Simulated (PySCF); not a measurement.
Spectra and structures to be paired. The calculation used TDDFT PBE0/def2-SVPD, vertical, gas phase, core orbitals frozen in the response (PySCF). Geometries: GFN2-xTB; one conformer of each isolated species. Triplets are in the Tamm–Dancoff approximation. Ions are computed without counter-ions or solvent.

A. `P[Si@H]1CC[SiH2]O1`
B. `C1OCC1/C=N/C`
C. `FC(F)(F)[C@@H]1CCC[NH2+]1`
D. `C=CCCNC=O`
E. `C=C(C)C(=O)NC`

Lowest singlet levels (six at most, fewer where fewer were computed) with oscillator strengths:

1. 5.04 eV (f 0.003); 5.79 eV (f 0.052); 6.50 eV (f 0.217); 6.68 eV (f 0.010); 6.91 eV (f 0.004); 7.19 eV (f 0.013); T1 4.09 eV
2. 5.05 eV (f 0.001); 5.98 eV (f 0.000); 6.89 eV (f 0.001); 7.02 eV (f 0.086); 7.25 eV (f 0.012); 7.31 eV (f 0.090); T1 4.22 eV
3. 8.85 eV (f 0.001); 9.45 eV (f 0.010); 9.56 eV (f 0.012); 9.63 eV (f 0.029); 9.93 eV (f 0.021); 10.15 eV (f 0.005); T1 8.71 eV
4. 6.34 eV (f 0.027); 6.65 eV (f 0.014); 6.91 eV (f 0.019); 7.05 eV (f 0.234); 7.13 eV (f 0.012); 7.28 eV (f 0.012); T1 5.56 eV
5. 5.82 eV (f 0.001); 6.43 eV (f 0.041); 6.67 eV (f 0.007); 6.83 eV (f 0.051); 7.08 eV (f 0.051); 7.23 eV (f 0.035); T1 4.43 eV

Question: Which spectrum belongs to which structure?

Answer: 1 = E, 2 = B, 3 = C, 4 = A, 5 = D.
- A: S1 at 6.34 eV, HOMO→LUMO (48%), HOMO→LUMO+1 (33%), HOMO→LUMO+2 (12%); Löwdin shares by element: HOMO phosphorus 58%, silicon 16% or more, hydrogen 13% or more; LUMO silicon 37%, phosphorus 16%, oxygen 7% (atoms not listed hold the other 40%); HOMO -7.45 and LUMO 0.07 eV.
- B: S1 at 5.05 eV, HOMO→LUMO (94%); Löwdin shares by element: HOMO nitrogen 55%, carbon 22% or more, hydrogen 5% or more (atoms not listed hold the other 18%); LUMO carbon 36% or more, nitrogen 34%, hydrogen 7% or more (atoms not listed hold the other 23%); HOMO -7.32 and LUMO -0.31 eV; point group Cs, 1 of its 6 listed states under f = 0.0005.
- C: S1 at 8.85 eV, HOMO→LUMO (98%); Löwdin shares by element: HOMO carbon 40% or more, hydrogen 23% or more (atoms not listed hold the other 37%); LUMO hydrogen 34% or more, nitrogen 15%, carbon 10% or more (atoms not listed hold the other 41%); HOMO -14.54 and LUMO -4.58 eV.
- D: S1 at 5.82 eV, HOMO-1→LUMO+2 (46%), HOMO-1→LUMO+1 (23%), HOMO→LUMO+2 (15%); Löwdin shares by element: HOMO oxygen 28%, nitrogen 23%, carbon 20% or more (atoms not listed hold the other 30%); LUMO carbon 63% or more, hydrogen 11% or more (atoms not listed hold the other 26%); HOMO -7.46 and LUMO -0.08 eV.
- E: S1 at 5.04 eV, HOMO-1→LUMO (57%), HOMO→LUMO (34%); Löwdin shares by element: HOMO oxygen 41%, nitrogen 30%, carbon 14% or more; LUMO carbon 63% or more, oxygen 11% (atoms not listed hold the other 25%); HOMO -7.41 and LUMO -0.68 eV.
B and E have S1 within 0.01 eV of each other; their strongest listed levels stand at 7.31 eV (f 0.090) and 6.50 eV (f 0.217).

Without π bonds the low states may be Rydberg-like; a valence basis with one diffuse set may place them up to an eV too high.

Timing: 5 timed runs behind this (TDDFT PBE0/def2-SVPD; inputs of 15 to 18 atoms) took 26 s to 1.7 min of wall time each (median 34 s), on one thread of various Arm Neoverse and Intel Xeon processors. The hosts were shared with other jobs, which can slow a run.
